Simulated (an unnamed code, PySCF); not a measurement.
This doublet is an excited state, 2.52 eV above the relaxed sextet at the level B3LYP-D3(BJ)/def2-TZVP // PBE-D3(BJ)/def2-SVP (PySCF).

All values below come from PBE-D3(BJ)/def2-SVP run with the unnamed code. No frequencies were computed at this level.

Unnamed-code input:
```yaml
crystal:
  periodic: [false, false, false]
  atoms:
    - { symbol: Mn, position_ang: [0.141455, -0.428303, 0.084772] }
    - { symbol: C, position_ang: [1.282164, 0.250742, -1.507053] }
    - { symbol: N, position_ang: [1.675781, -0.873784, -0.913002] }
    - { symbol: N, position_ang: [-0.012524, 0.300017, -1.764389] }
    - { symbol: H, position_ang: [1.988321, 1.05263, -1.785348] }
    - { symbol: H, position_ang: [2.680661, -1.00162, -0.786836] }
    - { symbol: H, position_ang: [-0.342952, 1.163868, -2.19099] }
    - { symbol: C, position_ang: [-1.351986, -0.034933, 1.465245] }
    - { symbol: N, position_ang: [-0.975145, -1.303951, 1.327987] }
    - { symbol: N, position_ang: [-0.348162, 0.819102, 1.558172] }
    - { symbol: H, position_ang: [-2.412557, 0.265249, 1.526834] }
    - { symbol: H, position_ang: [-1.713583, -2.008525, 1.349932] }
    - { symbol: H, position_ang: [-0.611625, 1.799983, 1.63459] }
basis:
  gaussian: { orbitals: def2-svp }
hamiltonian:
  xc: pbe
  dispersion: d3bj
relax:
  max_steps: 150
magnetization:
  spin_polarized: true
  initial_magnetization: 1
```

Output:

```
Functional definition: PBE
1779 factors; their error is unknown
mean field evaluation 1: about -39409.3983 eV, gradient 6.1e1 eV
mean field evaluation 2: about -39371.0619 eV, gradient 1.1e2 eV
mean field evaluation 4: about -39422.7677 eV, gradient 3.0e1 eV
mean field evaluation 8: about -39426.0384 eV, gradient 5.0e-1 eV
mean field evaluation 16: about -39425.9181 eV, gradient 7.0e-3 eV
mean field evaluation 32: about -39425.9181 eV, gradient 1.6e-4 eV
mean field evaluation 64: about -39425.8994 eV, gradient 5.1e-1 eV
mean field -39425.91811349 eV, -1448.8757668236 hartree, gradient 1.2e-5 eV, S^2 0.762323; 10 other end points of the search recorded, 0 dependent functions left out
reference -39425.91818418 eV, -1448.8757694215 hartree; 36, 35 occupied and 109, 110 virtual orbitals, 1779 factors
relax step   1: F+E_penalty+E_count = -39426.20434550 eV  Δ(F+E_penalty+E_count) = +0.000e0 eV  max|allowed force component| = 1.497e0 eV/Å  Δτ_max = 0.0000 Å  (267 SCF iters, accepted)
these checks for a lower state are left out or cut short: starts, cluster_reference, orbital_swaps, neighbouring_geometries, increment
1779 factors; their error is unknown
mean field evaluation 96: about -39426.2920 eV, gradient 3.3e-3 eV
mean field -39426.16987052 eV, -1448.8850187237 hartree, gradient 2.4e-5 eV, S^2 0.762496; 0 other end points of the search recorded, 0 dependent functions left out
reference -39426.16994102 eV, -1448.8850213148 hartree; 36, 35 occupied and 109, 110 virtual orbitals, 1779 factors
relax step   2: F+E_penalty+E_count = -39426.47795561 eV  Δ(F+E_penalty+E_count) = -2.736e-1 eV  max|allowed force component| = 1.038e0 eV/Å  Δτ_max = 0.1388 Å  (60 SCF iters, accepted)
these checks for a lower state are left out or cut short: starts, cluster_reference, orbital_swaps, neighbouring_geometries, increment
1779 factors; their error is unknown
mean field -39426.22265290 eV, -1448.8869584405 hartree, gradient 3.2e-5 eV, S^2 0.762628; 0 other end points of the search recorded, 0 dependent functions left out
reference -39426.22272375 eV, -1448.8869610442 hartree; 36, 35 occupied and 109, 110 virtual orbitals, 1779 factors
relax step   3: F+E_penalty+E_count = -39426.53936097 eV  Δ(F+E_penalty+E_count) = -6.141e-2 eV  max|allowed force component| = 3.496e-1 eV/Å  Δτ_max = 0.0772 Å  (51 SCF iters, accepted)
these checks for a lower state are left out or cut short: starts, cluster_reference, orbital_swaps, neighbouring_geometries, increment
1779 factors; their error is unknown
mean field -39426.25344639 eV, -1448.8880900804 hartree, gradient 2.9e-5 eV, S^2 0.761882; 0 other end points of the search recorded, 0 dependent functions left out
reference -39426.25351738 eV, -1448.8880926894 hartree; 36, 35 occupied and 109, 110 virtual orbitals, 1779 factors
relax step   4: F+E_penalty+E_count = -39426.56174070 eV  Δ(F+E_penalty+E_count) = -2.238e-2 eV  max|allowed force component| = 2.391e-1 eV/Å  Δτ_max = 0.0712 Å  (50 SCF iters, accepted)
these checks for a lower state are left out or cut short: starts, cluster_reference, orbital_swaps, neighbouring_geometries, increment
1779 factors; their error is unknown
mean field -39426.25642350 eV, -1448.8881994873 hartree, gradient 2.3e-5 eV, S^2 0.762017; 0 other end points of the search recorded, 0 dependent functions left out
reference -39426.25649443 eV, -1448.8882020938 hartree; 36, 35 occupied and 109, 110 virtual orbitals, 1779 factors
relax step   5: F+E_penalty+E_count = -39426.56947747 eV  Δ(F+E_penalty+E_count) = -7.737e-3 eV  max|allowed force component| = 1.227e-1 eV/Å  Δτ_max = 0.0294 Å  (47 SCF iters, accepted)
these checks for a lower state are left out or cut short: starts, cluster_reference, orbital_swaps, neighbouring_geometries, increment
1779 factors; their error is unknown
mean field evaluation 128: about -39426.2605 eV, gradient 1.7e-5 eV
mean field -39426.26048728 eV, -1448.8883488285 hartree, gradient 2.5e-5 eV, S^2 0.762080; 0 other end points of the search recorded, 0 dependent functions left out
reference -39426.26055814 eV, -1448.8883514323 hartree; 36, 35 occupied and 109, 110 virtual orbitals, 1779 factors
relax step   6: F+E_penalty+E_count = -39426.57377033 eV  Δ(F+E_penalty+E_count) = -4.293e-3 eV  max|allowed force component| = 7.944e-2 eV/Å  Δτ_max = 0.0358 Å  (50 SCF iters, accepted)
these checks for a lower state are left out or cut short: starts, cluster_reference, orbital_swaps, neighbouring_geometries, increment
1779 factors; their error is unknown
mean field -39426.26151043 eV, -1448.8883864284 hartree, gradient 2.8e-5 eV, S^2 0.762098; 0 other end points of the search recorded, 0 dependent functions left out
reference -39426.26158118 eV, -1448.8883890285 hartree; 36, 35 occupied and 109, 110 virtual orbitals, 1779 factors
relax step   7: F+E_penalty+E_count = -39426.57346461 eV  Δ(F+E_penalty+E_count) = +3.057e-4 eV  max|allowed force component| = 1.191e-1 eV/Å  Δτ_max = 0.0267 Å  (50 SCF iters, rejected (line search))
these checks for a lower state are left out or cut short: starts, cluster_reference, orbital_swaps, neighbouring_geometries, increment
1779 factors; their error is unknown
mean field -39426.26203016 eV, -1448.8884055283 hartree, gradient 2.3e-5 eV, S^2 0.762061; 0 other end points of the search recorded, 0 dependent functions left out
reference -39426.26210102 eV, -1448.8884081321 hartree; 36, 35 occupied and 109, 110 virtual orbitals, 1779 factors
relax step   8: F+E_penalty+E_count = -39426.57444814 eV  Δ(F+E_penalty+E_count) = -6.778e-4 eV  max|allowed force component| = 1.380e-2 eV/Å  Δτ_max = 0.0129 Å  (50 SCF iters, accepted)
these checks for a lower state are left out or cut short: starts, cluster_reference, orbital_swaps, neighbouring_geometries, increment
1779 factors; their error is unknown
mean field -39426.26258242 eV, -1448.8884258232 hartree, gradient 2.2e-5 eV, S^2 0.762086; 0 other end points of the search recorded, 0 dependent functions left out
reference -39426.26265323 eV, -1448.8884284256 hartree; 36, 35 occupied and 109, 110 virtual orbitals, 1779 factors
relax step   9: F+E_penalty+E_count = -39426.57462040 eV  Δ(F+E_penalty+E_count) = -1.723e-4 eV  max|allowed force component| = 1.338e-2 eV/Å  Δτ_max = 0.0155 Å  (49 SCF iters, accepted)
these checks for a lower state are left out or cut short: starts, cluster_reference, orbital_swaps, neighbouring_geometries, increment
1779 factors; their error is unknown
mean field evaluation 160: about -39426.2624 eV, gradient 6.1e-4 eV
mean field -39426.26237070 eV, -1448.8884180427 hartree, gradient 2.5e-5 eV, S^2 0.762088; 0 other end points of the search recorded, 0 dependent functions left out
reference -39426.26244153 eV, -1448.8884206456 hartree; 36, 35 occupied and 109, 110 virtual orbitals, 1779 factors
relax step  10: F+E_penalty+E_count = -39426.57463232 eV  Δ(F+E_penalty+E_count) = -1.192e-5 eV  max|allowed force component| = 5.420e-3 eV/Å  Δτ_max = 0.0024 Å  (52 SCF iters, accepted)
1779 factors; their error is unknown
mean field evaluation 192: about -39426.2624 eV, gradient 8.9e-4 eV
mean field evaluation 224: about -39426.1035 eV, gradient 1.6e0 eV
mean field -39426.26237070 eV, -1448.8884180427 hartree, gradient 2.5e-5 eV, S^2 0.762088; 11 other end points of the search recorded, 0 dependent functions left out
reference -39426.26244153 eV, -1448.8884206456 hartree; 36, 35 occupied and 109, 110 virtual orbitals, 1779 factors
Total energy: -39426.57470314 eV, -1448.8998960483 hartree
Atom 0 at     0.163235    -0.507706     0.096562 Å, force     0.000751     0.002376    -0.001550 eV/Å
Atom 1 at     1.276828     0.245309    -1.553611 Å, force    -0.001544    -0.002971     0.004448 eV/Å
Atom 2 at     1.784537    -0.821728    -0.888692 Å, force    -0.002069     0.003820     0.004093 eV/Å
Atom 3 at    -0.063550     0.115556    -1.717346 Å, force    -0.001299    -0.001827     0.005420 eV/Å
Atom 4 at     1.857156     1.162812    -1.805833 Å, force    -0.000799    -0.001461    -0.000049 eV/Å
Atom 5 at     2.764251    -0.729028    -0.590242 Å, force    -0.002693    -0.000380    -0.000675 eV/Å
Atom 6 at    -0.537031     0.967892    -2.046239 Å, force     0.000719     0.001558     0.000940 eV/Å
Atom 7 at    -1.349438    -0.019795     1.510737 Å, force     0.002530    -0.002293    -0.002828 eV/Å
Atom 8 at    -1.091611    -1.333652     1.296283 Å, force    -0.000155     0.002513    -0.005039 eV/Å
Atom 9 at    -0.196427     0.692949     1.565733 Å, force     0.002224    -0.002505    -0.004925 eV/Å
Atom 10 at    -2.369182     0.429906     1.503006 Å, force     0.001324    -0.000612     0.000795 eV/Å
Atom 11 at    -1.913828    -1.915609     1.089374 Å, force     0.002280     0.001508     0.000505 eV/Å
Atom 12 at    -0.325092     1.713569     1.540180 Å, force    -0.001270     0.000274    -0.001134 eV/Å
Dipole moment:    -0.194896     0.607333    -0.115837 e Å
```

Cost: very roughly 2.7 core-minutes.
